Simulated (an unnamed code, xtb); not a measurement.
## Ligand exchange: C2H6 + SnH3Cl → CH3Cl + SnH3(CH3)

Species: C2H6 `CC`, singlet; SnH3Cl `[Cl][SnH3]`, singlet; CH3Cl (chloromethane) `CCl`, singlet; SnH3(CH3), singlet. The partners trade CH3 for Cl: C–CH3 and Sn–Cl bonds give way to C–Cl and Sn–CH3.

Shapes, held fixed at every level: PBE0-D4/def2-TZVP. Programs: unnamed code, xtb 6.7.1. The zero-point and thermal change to 298 K, harmonic and unscaled (PBE0-D4/def2-TZVP), is -5.0 kJ/mol.

Question: Estimate ΔH(298 K) of this reaction.

Answer: The highest level, CCSD(T)/def2-TZVPP, gives ΔH(298 K) = +120.9 kJ/mol; the levels span +120.9 to +158.5. The column of differences is taken from that level and isn't an error. No measured value is set beside it here. For atoms past krypton def2 sets carry core potentials with scalar relativity. Outer-core shells of Sn are correlated, in sets that cover them unevenly. CCSD(T)/def2-TZVPP lies outside the range of all other levels here, so it shouldn't be taken on trust. Core time is wall time times threads, on shared x86 and Arm servers, and rough.

```tsv
level	kind	ΔH(298 K) (kJ/mol)	less CCSD(T)/def2-TZVPP	core time (sum over the molecules)
GFN2-xTB	semi-empirical	+158.5	+37.6	–
r2SCAN-D4/def2-TZVPP	meta-GGA	+129.1	+8.2	15 s
B3LYP-D4/def2-TZVPP	global hybrid	+127.7	+6.8	11 s
PBE0-D4/def2-TZVPP	global hybrid	+126.5	+5.6	7.9 s
r2SCAN0-D4/def2-TZVPP	global hybrid	+131.2	+10.3	13 s
CCSD(T)/def2-SVP	coupled cluster or CI	+141.0	+20.1	5.2 s
CCSD/def2-TZVPP	coupled cluster or CI	+123.8	+2.9	–
CCSD(T)/def2-TZVPP	coupled cluster or CI	+120.9	0.0	53 s
```

Run times, on various AMD EPYC, Arm Neoverse and Intel Xeon processors (where recorded): for example, PBE0-D4/def2-TZVP vibrational analysis in the unnamed code (4 runs, 5 to 8 atoms), 15 to 30 s each on 2 threads. Each time covers all that its run computed. Some hosts were shared with other jobs. The unnamed code was a development build.
